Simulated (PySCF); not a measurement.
# Bond length, frequency and bond energy of FrC by level of theory

State: ⁴Σ⁻ (quartet), unpaired electrons σ ↑, π ↑↑. Set-up: PySCF, spin-free X2C with a Gaussian nucleus, basis sets Fr cc-pVTZ-X2C, C cc-pVTZ-DK. De refers to Fr + C in their high-spin ground configurations, without counterpoise correction. The functionals are run spin-unrestricted. A positive dipole means Fr(−)C(+).

```json
{"Level": "UHF", "Re (Å)": "2.899", "ωe (cm⁻¹)": "292", "De (eV)": "1.43", "μ (D)": "-10.33", "CPU s a point (SCF and correlation, without the integrals)": "2.4"}
{"Level": "UHF-MP2", "Re (Å)": "2.772", "ωe (cm⁻¹)": "313", "De (eV)": "2.13", "μ (D)": "n/a", "CPU s a point (SCF and correlation, without the integrals)": "4.5"}
{"Level": "UHF-SCS-MP2", "Re (Å)": "2.788", "ωe (cm⁻¹)": "310", "De (eV)": "1.88", "μ (D)": "n/a", "CPU s a point (SCF and correlation, without the integrals)": "n/a"}
{"Level": "UHF-CCSD", "Re (Å)": "2.789", "ωe (cm⁻¹)": "309", "De (eV)": "1.99", "μ (D)": "n/a", "CPU s a point (SCF and correlation, without the integrals)": "n/a"}
{"Level": "UHF-CCSD(T)", "Re (Å)": "2.782", "ωe (cm⁻¹)": "309", "De (eV)": "2.05", "μ (D)": "n/a", "CPU s a point (SCF and correlation, without the integrals)": "140"}
{"Level": "PBE", "Re (Å)": "2.782", "ωe (cm⁻¹)": "285", "De (eV)": "2.36", "μ (D)": "-7.68", "CPU s a point (SCF and correlation, without the integrals)": "2.6"}
{"Level": "r²SCAN", "Re (Å)": "2.785", "ωe (cm⁻¹)": "289", "De (eV)": "2.41", "μ (D)": "-8.45", "CPU s a point (SCF and correlation, without the integrals)": "3.6"}
{"Level": "TPSSh", "Re (Å)": "2.788", "ωe (cm⁻¹)": "296", "De (eV)": "2.36", "μ (D)": "-8.39", "CPU s a point (SCF and correlation, without the integrals)": "5.1"}
{"Level": "B3LYP", "Re (Å)": "2.817", "ωe (cm⁻¹)": "286", "De (eV)": "1.99", "μ (D)": "-8.48", "CPU s a point (SCF and correlation, without the integrals)": "4.6"}
{"Level": "PBE0", "Re (Å)": "2.778", "ωe (cm⁻¹)": "301", "De (eV)": "2.24", "μ (D)": "-8.53", "CPU s a point (SCF and correlation, without the integrals)": "7"}
{"Level": "HSE06", "Re (Å)": "2.783", "ωe (cm⁻¹)": "300", "De (eV)": "2.22", "μ (D)": "-8.47", "CPU s a point (SCF and correlation, without the integrals)": "59"}
{"Level": "MN15", "Re (Å)": "2.786", "ωe (cm⁻¹)": "305", "De (eV)": "2.08", "μ (D)": "-8.77", "CPU s a point (SCF and correlation, without the integrals)": "5.4"}
{"Level": "BHandHLYP", "Re (Å)": "2.816", "ωe (cm⁻¹)": "300", "De (eV)": "1.83", "μ (D)": "-9.22", "CPU s a point (SCF and correlation, without the integrals)": "3.4"}
```

(1) Which functional lies closest to UHF-CCSD(T) in De, which farthest, and by how much do they differ from it?

(2) What does a quarter of exact exchange do here, going from PBE to PBE0?

(3) What does the step from GGA to meta-GGA do here, going from PBE to r²SCAN?

Correlated steps freeze 35 core orbitals. These are scalar-relativistic numbers at best; spin–orbit coupling would shift them, the dissociation energy most. The state was picked by a PBE0 search and need not be the measured ground state.

The whole job (state search and all levels along the bond) took about 28 min on 2 threads of Arm Neoverse V2 (shared host), peak memory 4.2 GiB.

Answers

(1) Closest is MN15 (+0.4 pm in Re, -1.3 % in ωe, +0.03 eV in De against UHF-CCSD(T) in the same basis), farthest r²SCAN (+0.3 pm in Re, -6.5 % in ωe, +0.36 eV in De). CCSD(T) converges more slowly with the basis than the functionals do and binds too weakly in this one, so the order can change at the basis-set limit.

(2) PBE0 less PBE: -0.4 pm in Re, +5.6 % in ωe, -0.12 eV in De. Exact exchange removes part of the self-interaction that spreads semilocal densities, and in most molecules shortens and stiffens the bond and lowers De.

(3) r²SCAN less PBE: +0.3 pm in Re, +1.4 % in ωe, +0.05 eV in De.
